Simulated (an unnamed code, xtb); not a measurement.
One start relaxed at several levels (xtb for GFN2-xTB, else the unnamed code in def2-TZVP; correlated levels with the program's default frozen cores; the unnamed code runs restricted): C4H4 (intended: SMILES C12C3C1C23), force-field geometry of the drawing.

```xyz
8

C     -0.2181     0.7865    -0.4414
C     -0.7439    -0.3591     0.4217
C      0.6713     0.2433     0.5921
C      0.2906    -0.6692    -0.5722
H     -0.7956     1.6038     0.0422
H     -1.7197    -0.4897    -0.0943
H      1.7084     0.4686     0.2616
H      0.8072    -1.5842    -0.2098
```
Charge 0, spin multiplicity 1.

MP2 started from a stationary point reached with PBE0-D3(BJ)/def2-TZVP. Bonds are judged by distance (1.2 times the sum of covalent radii, 1.32 for bridging hydrogen, 1.5 where pieces are held stiffly; atoms across a flat four-ring of two O, N, S or halogen bridges, and doubly bridged s-block atoms, are not joined).

```tsv
level	first stationary point	lowering from it (kcal/mol)	final structure	point group	C–C bonds (Å)	C–H bonds (Å)	lowest mode (cm⁻¹)	rough cost (core-s, shared machine)
GFN2-xTB	minimum	0.0	same bonds	Td	1.480	1.057	770	-
PBE0-D3(BJ)	minimum	0.0	same bonds	Td	1.469	1.070	581	90
MP2	minimum	0.0	same bonds	Td	?	1.070	?	200 (from a pre-relaxed start)
```

Task: Estimate the withheld MP2 entries.

Result: 
- MP2, C–C bonds (Å): 1.478
- MP2, lowest mode (cm⁻¹): 538

GFN2-xTB: Another start of this set ends 4.45 kcal/mol lower at this level (C1=CC=C1; D2h).
PBE0-D3(BJ): Another start of this set ends 14.9 kcal/mol lower at this level (C1=CC=C1; D2h).
MP2: Another start of this set ends 20.2 kcal/mol lower at this level (C1=CC=C1; D2h).
